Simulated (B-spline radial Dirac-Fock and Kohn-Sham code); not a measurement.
Dipole and non-dipole photoemission parameters of Lv 4p3/2

System: atomic livermorium in the configuration [Rn] 5f14 6d10 7s2 7p4 (predicted ground configuration); threshold 2296.0 eV (orbital energy of the model). Method: Dirac-Hartree-Slater photoionisation with a Latter tail; cross sections with all multipoles, angular parameters from the dipole term and its interference with E2. Computed with an atomic code on a B-spline grid.

For linearly polarised light dσ/dΩ = σ/(4π) [1 + β P₂(cos θ) + (δ + γ cos²θ) sin θ cos φ], with θ from the polarisation vector and φ the angle between the beam and the projection of the electron momentum on the plane normal to the polarisation.

| hν (eV) | σ (kb) | β | γ | δ |
| --- | --- | --- | --- | --- |
| 2400 | 77.9 | -0.423 | -0.322 | 0.292 |
| 4000 | 38.2 | 0.834 | 0.452 | 0.029 |
| 5390 | 23.6 | 1.121 | 0.278 | -0.007 |
| 5414.7 | ? | ? | ? | ? |
| 8140 | 11.1 | 1.381 | 0.020 | -0.003 |
| 8250 | 10.8 | 1.388 | 0.014 | -0.003 |
| 9251.7 | 8.66 | 1.443 | -0.022 | 0.005 |
| 15000 | 3.21 | 1.621 | 0.106 | 0.047 |

Q: Give the values at Cr Kα (5414.7 eV).

A: σ = 23.4 kb, β = 1.124, γ = 0.275, δ = -0.007.
